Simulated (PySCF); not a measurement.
This PySCF input asks for the NMR shieldings of SMILES BN(B(F)C#C)C1CC1, C$_{5}$H$_{8}$B$_{2}$FN; the geometry comes from GFN2-xTB.

```python
import basis_set_exchange as bse
import numpy as np
from pyscf import gto, dft
from pyscf.prop import nmr

atoms = """
B     0.172462   -1.396481    1.314526
N     0.133911   -0.456278    0.265197
B     1.303035    0.090727   -0.345934
F     1.146871    0.886859   -1.405035
C     2.717252   -0.186834    0.138087
C     3.858581   -0.360815    0.475902
C    -1.139824   -0.056812   -0.296921
C    -2.247687    0.400651    0.599648
C    -1.542635    1.386997   -0.282750
H     1.210487   -1.701498    1.753830
H    -0.828065   -1.854088    1.711332
H     4.849598   -0.528182    0.786145
H    -1.409862   -0.638340   -1.173216
H    -2.047102    0.442039    1.659065
H    -3.257815    0.110402    0.354338
H    -2.057267    1.784650   -1.143701
H    -0.868938    2.089033    0.184668
"""
names = dict.fromkeys(["B", "N", "F", "C", "H"], "pcSseg-1")
basis = {el: gto.basis.parse(bse.get_basis(n, elements=[el], fmt="nwchem")) for el, n in names.items()}
mol = gto.M(atom=atoms, basis=basis, charge=0, verbose=0)
mf = dft.RKS(mol, xc="PBE0")
mf.grids.level = 2
mf.grids.alignment = dft.numint.BLKSIZE   # the property module wants whole blocks of grid points
mf.conv_tol = 1e-9
mf.kernel()

calc = nmr.RKS(mf)   # GIAO
C = mf.mo_coeff
Co = C[:, mf.mo_occ > 0]
resp = mf.gen_response(singlet=True, hermi=2)
def vind(x):   # induced exchange potential for any number of trial vectors
    d = np.einsum("pi,xij,qj->xpq", C, 2 * x.reshape(-1, C.shape[1], Co.shape[1]), Co, optimize=True)
    return np.einsum("xpq,pi,qj->xij", resp(d - d.transpose(0, 2, 1)), C, Co, optimize=True).ravel()
mo1, _ = nmr.rhf.solve_mo1(calc, with_cphf=vind)
sigma = calc.kernel(mo1)
for i, s in enumerate(sigma):   # ppm
    print("%2d %-2s %9.2f" % (i, mol.atom_pure_symbol(i), np.trace(s) / 3))
```

Task: Give the expected output.

Result: 
```
 0 B      48.42
 1 N      73.87
 2 B      74.35
 3 F     239.97
 4 C      98.80
 5 C      84.78
 6 C     152.07
 7 C     175.90
 8 C     175.39
 9 H      25.84
10 H      26.02
11 H      29.50
12 H      28.86
13 H      31.22
14 H      30.85
15 H      30.81
16 H      31.25
```

These numbers come from an equivalent density-fitted implementation of the same equations, which agrees with the script to about 0.01 ppm for H and up to a few tenths of a ppm for heavy atoms, so last digits may differ.

Size and cost of the density-fitted run: 193 basis functions, 75 s wall time on 1 thread of an Arm Neoverse N1, shared host; peak memory 0.85 GiB.
